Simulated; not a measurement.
Basis-set series for CH₃ClOSiZn. Charge 0, multiplicity 1. The bonds changed during the relaxation, so this is another structure than the one it started from. All single points use the PBE0-D4/def2-TZVP geometry.

```json
{"atom": "Si1", "x (Å)": "-0.6185", "y (Å)": "-0.5436", "z (Å)": "-0.5613"}
{"atom": "C2", "x (Å)": "0.2458", "y (Å)": "-0.0510", "z (Å)": "1.0799"}
{"atom": "Cl3", "x (Å)": "-0.5832", "y (Å)": "1.3826", "z (Å)": "1.8348"}
{"atom": "O4", "x (Å)": "1.1512", "y (Å)": "-0.5696", "z (Å)": "1.6255"}
{"atom": "Zn5", "x (Å)": "2.3046", "y (Å)": "1.7909", "z (Å)": "-1.2077"}
{"atom": "H6", "x (Å)": "-0.9333", "y (Å)": "0.6841", "z (Å)": "-1.3217"}
{"atom": "H7", "x (Å)": "0.2915", "y (Å)": "-1.4471", "z (Å)": "-1.3013"}
{"atom": "H8", "x (Å)": "-1.8580", "y (Å)": "-1.2462", "z (Å)": "-0.1483"}
```

| functional | basis | functions | energy (Eh) | HOMO (eV) | LUMO (eV) |
| --- | --- | --- | --- | --- | --- |
| PBE0-D4 | def2-TZVPP | 252 | -2643.63715 | -6.71 | -1.97 |
| PBE0-D4 | def2-QZVPP | 444 | -2643.70836 | -6.71 | -2.03 |
| ωB97M-V | def2-TZVPP | 252 | -2644.10285 | -8.80 | 0.16 |
| ωB97M-V | def2-QZVPP | 444 | -2644.17127 | -8.81 | 0.06 |

**Question.** Give the rows for def2-SVP. (Estimate.)

**Answer.** The program gave:
```json
{"functional": "PBE0-D4", "basis": "def2-SVP", "functions": "110", "energy (Eh)": "-2642.98001", "HOMO (eV)": "-6.44", "LUMO (eV)": "-1.77"}
{"functional": "ωB97M-V", "basis": "def2-SVP", "functions": "110", "energy (Eh)": "-2643.44347", "HOMO (eV)": "-8.52", "LUMO (eV)": "0.44"}
```

Positive LUMOs are unbound and depend on the basis. Scalar relativity is left out up to krypton.

Wall times of runs on this molecule (8 atoms): PBE0-D4/def2-SVP single point, 0.9 s; wB97M-V/def2-SVP single point, 3 s; B97M-V/def2-TZVPP single point, 4.1 s; wB97M-V/def2-TZVPP single point, 6.5 s; wB97M-V/def2-QZVPP single point, 12 s; PBE0-D4/def2-TZVP relaxation, 2.1 min. They ran on 4 threads of Intel Xeon 6975P-C. The hosts were shared with other jobs. The program was a development build.
